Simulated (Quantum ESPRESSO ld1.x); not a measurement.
Species: Np30+. Configuration: [Kr] 4d10 4f14 5s2 5p1.

Method: Dirac Kohn-Sham, LDA (Slater exchange, Perdew-Zunger correlation), spin-unpolarised, spherical densities, point nucleus; open shells are shared between the two j in proportion to 2j + 1; computed with ld1.x of Quantum ESPRESSO 7.5.

Energy parts (hartree):
total: -28467.12
kinetic: 35217.30
electron-nucleus: -71766.18
Hartree: 8521.84
exchange-correlation: -440.08

Orbitals (lengths in bohr, moments of r in powers of bohr; <r^-3> diverges for s and p1/2; r(max) is where P^2 peaks):
| orbital | occ. | eigenvalue (hartree) | r(max) | <r> | <r^-3> |
|---|---|---|---|---|---|
| 1s1/2 | 2 | -4399.96 | 0.0079 | 0.01342 | - |
| 2s1/2 | 2 | -850.876 | 0.048 | 0.05556 | - |
| 2p1/2 | 2 | -821.996 | 0.035 | 0.04493 | - |
| 2p3/2 | 4 | -673.482 | 0.043 | 0.05529 | 36760 |
| 3s1/2 | 2 | -238.405 | 0.135 | 0.1446 | - |
| 3p1/2 | 2 | -225.307 | 0.124 | 0.1357 | - |
| 3p3/2 | 4 | -190.883 | 0.142 | 0.1543 | 9188 |
| 3d3/2 | 4 | -170.283 | 0.109 | 0.1329 | 1640 |
| 3d5/2 | 6 | -163.322 | 0.114 | 0.1383 | 1254 |
| 4s1/2 | 2 | -83.0902 | 0.297 | 0.3120 | - |
| 4p1/2 | 2 | -77.1598 | 0.295 | 0.3097 | - |
| 4p3/2 | 4 | -67.9354 | 0.327 | 0.3451 | 2500 |
| 4d3/2 | 4 | -58.5208 | 0.315 | 0.3394 | 423.2 |
| 4d5/2 | 6 | -56.8021 | 0.325 | 0.3496 | 315.7 |
| 4f5/2 | 6 | -44.4292 | 0.275 | 0.3325 | 80.19 |
| 4f7/2 | 8 | -43.9622 | 0.277 | 0.3372 | 75.10 |
| 5s1/2 | 2 | -39.1545 | 0.597 | 0.6025 | - |
| 5p1/2 | 0.333333 | -36.6205 | 0.606 | 0.6146 | - |
| 5p3/2 | 0.666667 | -33.7150 | 0.662 | 0.6663 | 815.8 |
| 5d3/2 | 0 | -29.7480 | 0.683 | 0.6922 | 134.0 |
| 5d5/2 | 0 | -29.2035 | 0.700 | 0.7059 | 101.3 |
| 6s1/2 | 0 | -23.0298 | 1.03 | 0.9958 | - |

The highest occupied level is 5p3/2 at -917.43 eV. The density falls to 0.001 e/bohr^3 at r = 1.36 bohr. For comparison, the ionisation energy in NIST's Atomic Spectra Database is 1020 eV (theoretical). In exact Kohn-Sham theory the highest level is minus the ionisation energy; the functional's error, spin-orbit coupling or QED terms that a run lacks, the filling of open shells and the uncertainty of a tabulated value can all part the two.

Beside tabulated values, note that spin-unpolarised runs miss the spin-polarisation part of the exchange energy of open shells.

Run time: the run behind this needed 1.1 s of wall time on one thread (processor not recorded).
